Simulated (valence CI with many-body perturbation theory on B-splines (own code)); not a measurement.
Cf91+: input, log and results

Computed by configuration interaction combined with many-body perturbation theory (CI+MBPT): five valence electrons over a frozen Dirac-Fock core [He], a basis of 6 s, 6 p, 5 d, 3 f, 1 g functions for each j, with the one-electron correlation potential Σ1 (screened to all orders), the two-electron term Σ2, the three-electron term Σ3, Breit, model QED; selected single and double excitations, second order for the rest, scaled by the run's own slope (own B-spline code, finite nucleus).

Command, and the settings that its task file holds:

```sh
python run_cv.py task.json out
```

```
atom Cf  Z=98  mass_number=251  rms_radius_fm=5.8435
core [He]
valence 2s2 2p3
avg = 1
basis = S
breit = 1
cap = 3000
capref = 1200
cscale = 1
de = 0.0
dress = 0
eps = 2e-08
extrap = 1
h = 0.27
hh = 1
l2 = 3
lcore = 6
maxit = 60
n2 = 5
natural = 1
nlev = 20
nno = [3, 3, 3, 2, 1]
nroot = 26
nsp = [3, 3, 2, 1, 0]
pt2 = 1
qed = 1
rpa = 1
s1 = 1
s2 = 1
s3 = 1
screen = 1
tol = 2e-05
whole = 1
```

It took 3.2 s on 1 thread of Intel(R) Xeon(R) 6975P-C (Granite Rapids), with other jobs on the host.

Log. The first blocks belong to the next ion, which gives the ionisation energy. Fields: 2J, parity (1 odd), roots, reference size, generating configurations, candidates as configurations/state functions, variational space P, stored matrix elements, Davidson steps; e2 is the range of second-order energies in hartree. The first line gives the box (bohr), its intervals, the orbitals and the steps of their self-consistent field. Window is the range of levels sought, series limit the energy at which the first omitted orbital would enter, core excitation an estimate of the first excitation out of the core, left out the lowest levels not solved, and shifts from estimates the range by which levels moved from their first estimate, all in cm⁻¹.

```
rmax 0.6 intervals 51 orbitals 36 references ['2s2 2p3', '2s 2p4', '2p5'] scf 2 t 0.2
2J=0 par=0 roots 2 ref 28 generators 3 cand 1153/1578 P 241/299 nnz 0 it 0
2J=0 par=0 roots 2 ref 28 generators 3 cand 938/1307 P 925/1317 nnz 0 it 5
   second order: generators 4 cand 254/289 e2 -0.00000 -0.00000
reference levels 474, estimated 279, window 166346534 1/cm; series limit 204234460, core excitation 897802839
2J=3 par=1 roots 10 ref 87 generators 8 cand 5627/32238 P 230/600 nnz 0 it 0
2J=3 par=1 roots 10 ref 87 generators 10 cand 6656/44237 P 883/3000 nnz 8.7e+05 it 5
   second order: generators 15 cand 8080/57453 e2 -0.06484 -0.02435
2J=5 par=1 roots 4 ref 72 generators 4 cand 5061/34714 P 224/599 nnz 0 it 0
2J=5 par=1 roots 4 ref 72 generators 5 cand 5161/36149 P 784/2999 nnz 9.5e+05 it 5
   second order: generators 8 cand 6356/50281 e2 -0.03919 -0.02443
2J=1 par=1 roots 6 ref 58 generators 6 cand 4644/14352 P 314/600 nnz 0 it 0
2J=1 par=1 roots 6 ref 58 generators 9 cand 6454/26004 P 1229/2999 nnz 7.2e+05 it 5
   second order: generators 13 cand 7116/33457 e2 -0.02480 -0.00949
2J=5 par=0 roots 6 ref 52 generators 6 cand 6109/39733 P 245/599 nnz 0 it 0
2J=5 par=0 roots 6 ref 52 generators 8 cand 6631/50858 P 860/2997 nnz 1e+06 it 5
   second order: generators 13 cand 7894/69677 e2 -0.05276 -0.02873
2J=1 par=0 roots 7 ref 48 generators 7 cand 4654/14377 P 307/596 nnz 0 it 0
2J=1 par=0 roots 7 ref 48 generators 10 cand 6471/26018 P 1185/2999 nnz 8.2e+05 it 5
   second order: generators 13 cand 6328/26583 e2 -0.03534 -0.00857
2J=3 par=0 roots 9 ref 64 generators 6 cand 5591/32234 P 211/594 nnz 0 it 0
2J=3 par=0 roots 9 ref 64 generators 9 cand 7513/52823 P 796/2999 nnz 1e+06 it 8
   second order: generators 13 cand 7680/57228 e2 -0.06503 -0.02767
2J=7 par=1 roots 1 ref 44 generators 1 cand 1912/15020 P 218/600 nnz 0 it 0
2J=7 par=1 roots 1 ref 44 generators 2 cand 3262/29713 P 611/2988 nnz 1.5e+06 it 5
   second order: generators 3 cand 3684/32630 e2 -0.00683 -0.00683
2J=7 par=0 roots 1 ref 22 generators 2 cand 3020/29405 P 218/591 nnz 0 it 0
2J=7 par=0 roots 1 ref 22 generators 2 cand 2818/28836 P 596/2994 nnz 1.5e+06 it 5
   second order: generators 4 cand 4632/42522 e2 -0.00654 -0.00654
left out: unestimated 235116241, estimated 180650418, shifts from estimates -857 to 0
operators 0.1
```

The Davidson iterations converged.

No measured spectrum was set against this ion. As an estimate, large intervals hold to a few tenths of a per cent, small ones and those within an open d or f shell to about a per cent. Among the levels kept, up to 11000 cm⁻¹ of a level comes from second order outside the variational space, and about a tenth of that is noise between levels of different J, which matters for small intervals.

```yaml
Valence_energy: -6630.373 hartree
Ionisation_energy: "30458 eV (NIST: 30500 ± 300 eV (theoretical))"
Reference_configurations_for_the_orbitals: 2s2 2p3, 2s 2p4, 2p5
Radial_orbitals: 36
Box_radius: 0.6344 bohr
Largest_variational_space: 3000
Lowest_levels: (2s^2 2p1/2^2 2p3/2) J=3/2 0, (2s^2 2p1/2 2p3/2^2) J=3/2 5424, (2s^2 2p1/2 2p3/2^2) J=5/2 5443, (2s^2 2p1/2 2p3/2^2) J=1/2 5531, (2s 2p1/2^2 2p3/2^2) J=5/2 5979, (2s 2p1/2^2 2p3/2^2) J=1/2 6141, (2s 2p1/2^2 2p3/2^2) J=3/2 6142, (2s^2 2p3/2^3) J=3/2 10980, (2s 2p1/2 2p3/2^3) J=3/2 [a] 11454, (2s 2p1/2 2p3/2^3) J=5/2 11496, (2s 2p1/2 2p3/2^3) J=1/2 11611, (2s 2p1/2 2p3/2^3) J=3/2 [b] 11613, (2p1/2^2 2p3/2^3) J=3/2 12225, (2s^2 2p1/2^2 3s) J=1/2 15163 eV
```

Levels are named by their leading jj configuration (3d3/2^4 stands for four electrons in 3d with j = 3/2), which in mixed levels can hold well under half, so a name can repeat and another be missing. Letters in brackets count levels of one name in rising energy.
